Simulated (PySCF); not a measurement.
Isomers of C5H7FSi2, mass 142.007 u with the commonest isotopes. Computed with CAM-B3LYP/def2-SVPD in PySCF (dipole) on a GFN2-xTB geometry, gas phase. One conformer each, none proved a minimum here; rigid rotors.

**Question.** Order these by radius of gyration √(Σ m r²/M), largest first.
A. `[CH:1]#[C:2][SiH2:3][SiH2:4][C:5]#[C:6][CH2:7][F:8]` with C2–Si3–Si4–C5 180°
B. `FCC#C[SiH2]C#C[SiH3]`
C. `CC#C[SiH2]C#C[SiH2]F`
D. `[CH:1]#[C:2][C@@H:3]1[SiH2:4][SiH2:5][CH:6]=[C:7]1[F:8]` with C2–C3–Si4–Si5 -104°, C3–Si4–Si5–C6 -11°, Si4–Si5–C6–C7 7°, C2–C3–C7–C6 105°

**Answer.** B (3.226 Å), C (3.142 Å), A (3.003 Å), D (2.076 Å).

**Question.** Order these by rotational constant A, largest first.
A. `[CH:1]#[C:2][SiH2:3][SiH2:4][C:5]#[C:6][CH2:7][F:8]` with C2–Si3–Si4–C5 180°
B. `FCC#C[SiH2]C#C[SiH3]`
C. `CC#C[SiH2]C#C[SiH2]F`
D. `[CH:1]#[C:2][C@@H:3]1[SiH2:4][SiH2:5][CH:6]=[C:7]1[F:8]` with C2–C3–Si4–Si5 -104°, C3–Si4–Si5–C6 -11°, Si4–Si5–C6–C7 7°, C2–C3–C7–C6 105°

**Answer.** A (4226 MHz), C (3319 MHz), B (2890 MHz), D (1806 MHz).

**Question.** Order these by dipole moment, largest first.
A. `[SiH2](C#C[SiH3])C#CCF`
B. `CC#C[SiH2]C#C[SiH2]F`
C. `[CH:1]#[C:2][SiH2:3][SiH2:4][C:5]#[C:6][CH2:7][F:8]` with C2–Si3–Si4–C5 180°

**Answer.** B (3.40 D), A (1.97 D), C (1.74 D).

| SMILES | point group | Ia (u·Å²) | Ib (u·Å²) | Ic (u·Å²) | κ | μa (D) | μb (D) | μc (D) |
| --- | --- | --- | --- | --- | --- | --- | --- | --- |
| C#C[SiH2][SiH2]C#CCF | Cs | 119.58 | 1168.34 | 1273.24 | -0.98 | 0.36 | 1.70 | 0.00 |
| FCC#C[SiH2]C#C[SiH3] | Cs | 174.88 | 1310.88 | 1470.61 | -0.97 | 1.62 | 1.12 | 0.00 |
| CC#C[SiH2]C#C[SiH2]F | near Cs | 152.27 | 1257.60 | 1394.57 | -0.97 | 2.89 | 1.80 | 0.00 |
| C#C[C@@H]1[SiH2][SiH2]C=C1F | C1 | 279.86 | 395.05 | 548.91 | -0.19 | 1.43 | 0.94 | 0.07 |

Timing: 4 timed runs behind this (TDDFT CAM-B3LYP/def2-SVPD; inputs of 15 atoms) took 50 s to 1.9 min of wall time each, on one thread of Arm Neoverse N1 or Arm Neoverse V2. The hosts were shared with other jobs, which can slow a run.
